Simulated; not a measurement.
Reactions of C₂H₅GaO, SMILES `[GaH2][CH]1CO1`.

Calculated with an electronic-structure code (gas phase, PBE0-D4/def2-TZVP geometries, no zero-point term in ΔE). CCSD(T)/CBS is the MP2 limit (def2-TZVPP, def2-QZVPP) plus CCSD(T) − MP2 in def2-TZVPP, frozen cores. This one scheme is used for every species, atoms too. No spin–orbit coupling; open shells (•) take unrestricted orbitals. Spin–orbit coupling would lower the free atoms: a little for C, O; clearly for Ga. For Ga, Ge outer-core shells are correlated without core-valence functions, so the limit isn't a true one: a few kJ/mol of doubt a bond, and 10 to 20 or more in all where bonds break to atoms. Scalar relativity is left out up to krypton. One conformer a species, not always the lowest. Close contacts that the SMILES don't draw, and that count in the energies: Ga···O 2.46 Å in `[CH2]1O[CH2][GaH]1`.

(1) Order these by ΔE at CCSD(T)/CBS, lowest first. (Best estimate.)
A. `[GaH2][CH]1CO1` + `PP` → `P[PH][GaH2]` + `C1CO1`
B. `[GaH2][CH]1CO1` → `[CH3][GaH][CH]=O`
C. `[GaH2][CH]1CO1` + CH₃SH → `C[S][GaH2]` + `C1CO1`
D. `[GaH2][CH]1CO1` + `C=C[CH2][GeH3]` → `[GaH2][GeH3]` + `C=CCC1CO1`
E. `[GaH2][CH]1CO1` + `CCO` → `CC[O][GaH2]` + `C1CO1`
F. `[GaH2][CH]1CO1` + NH₃ → `NC1CO1` + `[GaH3]`
G. `[GaH2][CH]1CO1` → `[CH2]1O[CH2][GaH]1`
H. `[GaH2][CH]1CO1` → 2 C• + Ga• + 5 H• + O•

Largest T1 diagnostic: 0.015, for `[CH3][GaH][CH]=O`.

Answers

(1) C (-117.2 kJ/mol), B (-105.4 kJ/mol), E (-79.7 kJ/mol), A (-70.4 kJ/mol), D (-40.0 kJ/mol), G (-13.1 kJ/mol), F (+28.0 kJ/mol), H (+3066.5 kJ/mol).

Wall-clock times of runs on species here (4 to 14 atoms): PBE0-D4/def2-TZVPP single point (16 runs), 0.35 to 5.5 s each; PBE0-D4/def2-TZVP vibrational analysis (14 runs), 7.5 s to 3.1 min each. They ran on 2 to 4 threads of various AMD EPYC, Arm Neoverse and Intel Xeon processors (where recorded). Some hosts were shared with other jobs. The program was a development build.
